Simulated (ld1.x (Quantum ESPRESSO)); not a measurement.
## Building the RRKJ potential for carbon (C) (PBE, scalar-relativistic).

ld1.x (Quantum ESPRESSO) 7.5 input, shortened:

```
&input
   title='C', zed=6., rel=1, dft='PBE', iswitch=3,
   config='[He] 2s2 2p1'
 /
 &inputp
   pseudotype=2, tm=.false., rho0=0.005, lloc=0,
   nlcc=.false.
 /
2
2P  2  1   1.00   0.00  2.35  2.35  0.0
2S  1  0   2.00   0.00  0.75  0.75  0.0
 &test
   configts(1)='2s2 2p1'
 /
```

All-electron outer shells of the reference configuration (PBE, scalar-relativistic, ld1.x):

```json
{"shell": "2s", "level (eV)": "-25.76", "outermost node (bohr)": "0.38", "outermost maximum (bohr)": "1.17"}
{"shell": "2p", "level (eV)": "-17.00", "outermost node (bohr)": "–", "outermost maximum (bohr)": "1.11"}
```

(1) Estimate the cutoffs (Ry, on a coarse ladder) from which the occupation-weighted sum of valence levels, in a spherical-Bessel basis at the reference potential, stays within 10 and 1 mRy of its value at 400 Ry.

(2) Does the potential have ghost states?

(3) Which valence shell sets the plane-wave cutoff?

(4) Tests: 2s2 2p2; 2s2 2p0; 2s1 2p0; 2s0 2p4; 2s2 2p2.3; 2s1 2p3; 2s1 2p2. Which has the largest error in its energy relative to the reference configuration, and how large is it?

## Answers

(1) 140 Ry and 260 Ry.

(2) No extra level below or beside the all-electron valence levels (p, s, d, f tested).

(3) 2s: its level needs 260 Ry to come within 1 mRy, against 25 Ry for 2p.

(4) 2s1 2p0, with +752 meV (all-electron minus pseudo) on +72.35 eV.

Cost: the calculation behind this took 2.2 s on one thread (processor not recorded).
